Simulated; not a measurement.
At17+, configuration [Xe] 4f14.

All-electron calculation, scalar-relativistic Kohn-Sham, r2SCAN, spin-polarised, spherical densities, finite nucleus; meta-GGA in the generalised Kohn-Sham scheme; Fermi nuclear charge, rms radius 5.5391 fm. Program: a radial shooting solver on a logarithmic mesh with Libxc functionals.

Energy parts (eV):
| part | energy |
|---|---|
| total | -619522.83 |
| kinetic | 707705.57 |
| electron-nucleus | -1527622.42 |
| Hartree | 211231.18 |
| exchange-correlation | -10837.16 |

Orbitals (lengths in bohr, moments of r in powers of bohr; r(max) is where P^2 peaks; r(90%) holds 90 % of the orbital's charge):
orbital  occ.  eigenvalue (eV)    r(max)  r(90%)
1s          2        -96335.37  0.009301  0.0281
2s          2        -17794.14   0.05431   0.100
2p          6        -15190.26   0.04555  0.0961
3s          2        -4622.358    0.1531   0.243
3p          6        -3880.377    0.1540   0.252
3d         10        -3156.446    0.1257   0.236
4s          2        -1361.918    0.3430   0.518
4p          6        -1117.207    0.3627   0.559
4d         10        -843.1695    0.3672   0.598
4f         14        -543.7008    0.3261   0.639
5s          2        -516.5235    0.7195    1.05
5p          6        -437.9778    0.7861    1.15
5d          0        -343.8890    0.8724    1.30
6s          0        -263.6863     1.342    1.86

The highest occupied level is 5p at -437.98 eV. Summed over all electrons, <r^2> = 12.28 bohr^2, which gives a Langevin (diamagnetic) susceptibility term of -9.73 x 10^-6 cm^3/mol.

The calculation behind this took 0.23 s (wall time) on one thread (processor not recorded).
